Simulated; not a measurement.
Cm V, 92 electrons, occupied as [Rn] 5f5 6d1 (not the ground configuration).

Method: scalar-relativistic Kohn-Sham, Wu-Cohen GGA, spin-unpolarised, spherical densities, finite nucleus; Fermi nuclear charge, rms radius 5.8153 fm; computed with a radial shooting solver on a logarithmic mesh with Libxc functionals.

Energy parts (eV):
total: -848834.91
kinetic: 1015681.16
electron-nucleus: -2160131.97
Hartree: 309388.93
exchange-correlation: -13773.02

Orbitals (lengths in bohr, moments of r in powers of bohr; <r^-3> diverges for s and p1/2; r(max) is where P^2 peaks):
\begin{tabular}{lrrrr}
orbital & occ. & eigenvalue (eV) & <r^-3> & r(max) \\ \hline
1s & 2 & -128739.7 & - & 0.007512 \\
2s & 2 & -24515.15 & - & 0.04520 \\
2p & 6 & -20074.28 & 57050 & 0.03909 \\
3s & 2 & -6313.645 & - & 0.1283 \\
3p & 6 & -5092.839 & 14070 & 0.1321 \\
3d & 10 & -4098.596 & 1502 & 0.1082 \\
4s & 2 & -1686.586 & - & 0.2849 \\
4p & 6 & -1288.244 & 3785 & 0.3065 \\
4d & 10 & -910.1956 & 371.5 & 0.3092 \\
4f & 14 & -518.4044 & 84.58 & 0.2662 \\
5s & 2 & -420.9577 & - & 0.5850 \\
5p & 6 & -294.6557 & 947.5 & 0.6516 \\
5d & 10 & -167.5492 & 77.95 & 0.7293 \\
5f & 5 & -50.7004 & 9.835 & 0.8975 \\
6s & 2 & -98.5226 & - & 1.216 \\
6p & 6 & -66.1640 & 173.6 & 1.439 \\
6d & 1 & -35.9690 & 9.751 & 1.886 \\
6f & 0 & -16.3467 & 0.7575 & 3.442 \\
7s & 0 & -33.3273 & - & 2.640 \\
7p & 0 & -25.0852 & 37.49 & 3.259 \\
\end{tabular}

The highest occupied level is 6d at -35.969 eV. The density falls to 0.001 e/bohr^3 at r = 3.48 bohr.

Time and hardware: the run behind this took 0.21 s on one thread (processor not recorded).
